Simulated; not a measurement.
Reaction (cleavage of the Si–Si bond): `[F][GeH2][SiH2][SiH3]` + `C[SiH](O)O` → `C[SiH](O)O[SiH3]` + `[F][GeH2][SiH3]`

Program: an electronic-structure code. Geometries: PBE0-D4/def2-TZVP. ΔE: electronic, gas phase. CBS: MP2 limit from def2 TZ/QZ plus the TZ coupled-cluster correction, frozen cores. Functionals use def2-TZVPP. For Ge outer-core shells are correlated without core-valence functions, which leaves a few kJ/mol of doubt a bond. Scalar relativity is left out up to krypton. Each species was taken in one conformer, which may not be the lowest.

`[F][GeH2][SiH2][SiH3]`:

Cartesian coordinates in Å:
```
F 2.494 0.221 -0.310
Ge 1.501 0.615 1.081
Si -0.576 -0.499 0.716
Si -1.178 -0.250 -1.530
H 2.311 0.145 2.302
H 1.388 2.151 1.074
H -1.589 0.121 1.616
H -0.433 -1.934 1.081
H -2.534 -0.813 -1.766
H -1.189 1.197 -1.873
H -0.195 -0.954 -2.390
```

`C[SiH](O)O`:

Z-matrix (Å, degrees):
```
C
Si 1 1.852
H 1 1.093 2 111.0
H 1 1.093 2 110.6 3 119.4
H 1 1.092 2 110.8 3 -120.4
O 2 1.647 1 105.2 3 -58.4
O 2 1.646 1 112.8 3 64.2
H 2 1.484 1 113.0 3 -179.4
H 6 0.958 2 117.2 1 -175.7
H 7 0.958 2 117.6 1 -54.3
```

`C[SiH](O)O[SiH3]`:

Cartesian coordinates in Å:
```
C -0.574 -1.273 1.322
Si -0.122 0.476 0.931
O -1.534 1.262 0.633
O 0.878 0.549 -0.364
Si 1.023 0.212 -1.955
H -1.211 -1.317 2.208
H 0.319 -1.873 1.512
H -1.120 -1.726 0.490
H 0.615 1.144 2.033
H -1.503 2.213 0.525
H 0.370 -1.084 -2.281
H 2.467 0.131 -2.288
H 0.392 1.285 -2.768
```

`[F][GeH2][SiH3]`:

Z-matrix (Å, degrees):
```
Ge
Si 1 2.384
F 1 1.751 2 106.5
H 1 1.539 2 114.3 3 -115.9
H 1 1.539 2 114.3 3 115.9
H 2 1.487 1 108.6 3 179.8
H 2 1.484 1 109.6 3 60.2
H 2 1.484 1 109.6 3 -60.7
```

CCSD(T)/CBS gives -94.9 kJ/mol.

Q: Another level gave -68.7 kJ/mol. Which?
A. r2SCAN-D4/def2-TZVPP
B. PBE0-D4/def2-TZVPP
C. ωB97M-V/def2-TZVPP
D. PBE/def2-TZVPP

A: D. PBE -68.7, ωB97M-V -97.1, PBE0-D4 -77.4, r2SCAN-D4 -87.8 kJ/mol.

Largest T1 diagnostic among the species: 0.013.

In def2-TZVPP, CCSD(T) changes the Hartree–Fock value by +29.7 kJ/mol (the triples alone add +4.2 kJ/mol) and MP2 changes it by +24.1 kJ/mol. From PBE to PBE0 (25 % exact exchange), in def2-TZVPP and without D4, ΔE moves by −8.6 kJ/mol.

CCSD(T)/CBS has its own doubt, a few kJ/mol and more with outer-core shells, so smaller differences from it don't rank the levels.

Wall-clock times of runs on species here (8 to 13 atoms): PBE0-D4/def2-TZVPP single point (4 runs), 1.4 to 2.9 s each on 2 to 4 threads, plus one NVIDIA H100 GPU for one of the runs; B97M-V/def2-TZVPP single point (2 runs), 6 to 7 s each on 2 threads; CCSD(T)/def2-TZVPP single point (4 runs), 6.5 to 55 s each on 2 to 4 threads, plus one NVIDIA H100 GPU for 2 of the runs; PBE0-D4/def2-TZVP vibrational analysis (2 runs), 82 s to 1.9 min each on 2 threads. They ran on AMD EPYC 7R13 or AMD EPYC 9R45 (where recorded). Some hosts and some GPUs were shared with other jobs. The program was a development build.
